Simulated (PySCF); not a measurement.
MgAt⁺: from constants to spectrum

RHF-CCSD(T) constants of MgAt⁺, ¹Σ⁺ (singlet), closed shell (PySCF, scalar-relativistic core potentials, basis sets Mg def2-SVPD, At def2-SVPD with ECP60; masses 23.9850 and 209.9871 u):

```
ωe   : 329.4 cm⁻¹
ωexe : 1.16 cm⁻¹
Be   : 0.11531 cm⁻¹
αe   : 0.000517 cm⁻¹
```

(1) What force constant and bond length do these constants imply?

(2) Estimate the centrifugal constant D from the Kratzer relation and find the Dunham coefficient a1.

Correlated steps freeze 5 core orbitals. Spin–orbit coupling is left out, which matters for elements this heavy, above all for dissociation energies.

Results:

(1) Reduced mass μred = 21.526 u; k = 5.8918×10⁻⁷·μred·ωe² (u, cm⁻¹, mdyn/Å) = 1.38 mdyn/Å; Re = √(16.8576/(μred·Be)) (u, cm⁻¹, Å) = 2.606 Å.

(2) D = 4Be³/ωe² = 5.65e-08 cm⁻¹; a1 = −1 − αeωe/(6Be²) = -3.13.
